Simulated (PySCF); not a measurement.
# Steps of a relaxation of [Ta(H2CO)4]3+

[Ta(H2CO)4]3+ (singlet; a saddle point, relaxed within its symmetry). PySCF 2.14.0, RKS B3LYP, Ta def2-SVP with ECP60, O def2-SVP, C def2-SVP, H def2-SVP; non-relativistic Hamiltonian with scalar-relativistic core potentials where named; density fitting; no spin-orbit coupling. Origin of the start: template. Columns: position (Å) and force (eV/Å). Energies are counted from the last step; some of the 12 steps are shown. Forces carry noise of the integration grid, about 0.01 to 0.03 eV/Å.

Run from Python with OMP_NUM_THREADS=4. Where DIIS fails, smearing, a level shift and second-order steps follow.
It took 93 s on 4 threads of Intel(R) Xeon(R) 6975P-C (Granite Rapids), on a shared host, from the converged density of the start.

```xyz
17
step 0  E = 0.762 eV
Ta    0.0000    0.0000    0.0000     0.00    0.00    0.00
O     1.2124    1.2124    1.2124    -2.05   -2.19   -2.19
C     1.9168    1.9168    1.9168     1.26    1.30    1.30
H     2.2517    1.5870    2.9163    -0.07   -0.25    0.10
H     2.2517    2.9163    1.5870    -0.07    0.10   -0.25
O    -1.2124   -1.2124    1.2124     2.05    2.19   -2.19
C    -1.9168   -1.9168    1.9168    -1.26   -1.30    1.30
H    -2.2517   -1.5870    2.9163     0.07    0.25    0.10
H    -2.2517   -2.9163    1.5870     0.07   -0.10   -0.25
O     1.2124   -1.2124   -1.2124    -2.05    2.19    2.19
C     1.9168   -1.9168   -1.9168     1.26   -1.30   -1.30
H     2.2517   -2.9163   -1.5870    -0.07   -0.10    0.25
H     2.2517   -1.5870   -2.9163    -0.07    0.25   -0.10
O    -1.2124    1.2124   -1.2124     2.05   -2.19    2.19
C    -1.9168    1.9168   -1.9168    -1.26    1.30   -1.30
H    -2.2517    2.9163   -1.5870     0.07    0.10    0.25
H    -2.2517    1.5870   -2.9163     0.07   -0.25   -0.10
```

```xyz
17
step 4  E = 0.010 eV
Ta    0.0000    0.0000    0.0000     0.00    0.00    0.00
O     1.1495    1.1225    1.1225     0.11    0.09    0.09
C     1.8627    1.8599    1.8599     0.00   -0.07   -0.07
H     2.1759    1.4909    2.8537    -0.03   -0.01   -0.01
H     2.1759    2.8537    1.4909    -0.03   -0.01   -0.01
O    -1.1495   -1.1225    1.1225    -0.11   -0.09    0.09
C    -1.8627   -1.8599    1.8599     0.00    0.07   -0.07
H    -2.1759   -1.4909    2.8537     0.03    0.01   -0.01
H    -2.1759   -2.8537    1.4909     0.03    0.01   -0.01
O     1.1495   -1.1225   -1.1225     0.11   -0.09   -0.09
C     1.8627   -1.8599   -1.8599     0.00    0.07    0.07
H     2.1759   -2.8537   -1.4909    -0.03    0.01    0.01
H     2.1759   -1.4909   -2.8537    -0.03    0.01    0.01
O    -1.1495    1.1225   -1.1225    -0.11    0.09   -0.09
C    -1.8627    1.8599   -1.8599     0.00   -0.07    0.07
H    -2.1759    2.8537   -1.4909     0.03   -0.01    0.01
H    -2.1759    1.4909   -2.8537     0.03   -0.01    0.01
```

```xyz
17
step 7  E = 0.003 eV
Ta    0.0000    0.0000    0.0000     0.00    0.00    0.00
O     1.1834    1.1073    1.1073    -0.04   -0.03   -0.03
C     1.9103    1.8354    1.8354     0.00    0.01    0.01
H     2.2210    1.4637    2.8277     0.02    0.00    0.01
H     2.2210    2.8277    1.4637     0.02    0.01    0.00
O    -1.1834   -1.1073    1.1073     0.04    0.03   -0.03
C    -1.9103   -1.8354    1.8354     0.00   -0.01    0.01
H    -2.2210   -1.4637    2.8277    -0.02    0.00    0.01
H    -2.2210   -2.8277    1.4637    -0.02   -0.01    0.00
O     1.1834   -1.1073   -1.1073    -0.04    0.03    0.03
C     1.9103   -1.8354   -1.8354     0.00   -0.01   -0.01
H     2.2210   -2.8277   -1.4637     0.02   -0.01    0.00
H     2.2210   -1.4637   -2.8277     0.02    0.00   -0.01
O    -1.1834    1.1073   -1.1073     0.04   -0.03    0.03
C    -1.9103    1.8354   -1.8354     0.00    0.01   -0.01
H    -2.2210    2.8277   -1.4637    -0.02    0.01    0.00
H    -2.2210    1.4637   -2.8277    -0.02    0.00   -0.01
```

**Question.** Where does the relaxation end?

**Answer.** It converges at step 11 in D2d:
```xyz
17
step 11  E = 0
Ta    0.0000    0.0000    0.0000
O     1.2150    1.0897    1.0897
C     1.9779    1.7996    1.7996
H     2.3070    1.4201    2.7838
H     2.3070    2.7838    1.4201
O    -1.2150   -1.0897    1.0897
C    -1.9779   -1.7996    1.7996
H    -2.3070   -1.4201    2.7838
H    -2.3070   -2.7838    1.4201
O     1.2150   -1.0897   -1.0897
C     1.9779   -1.7996   -1.7996
H     2.3070   -2.7838   -1.4201
H     2.3070   -1.4201   -2.7838
O    -1.2150    1.0897   -1.0897
C    -1.9779    1.7996   -1.7996
H    -2.3070    2.7838   -1.4201
H    -2.3070    1.4201   -2.7838
```

**Question.** How did the contacts change?

**Answer.** 
```
       contact  start (Å)  end (Å)
 Ta1–O2 (H2CO)      2.100    1.962
 Ta1–O6 (H2CO)      2.100    1.962
Ta1–O10 (H2CO)      2.100    1.962
Ta1–O14 (H2CO)      2.100    1.962
```
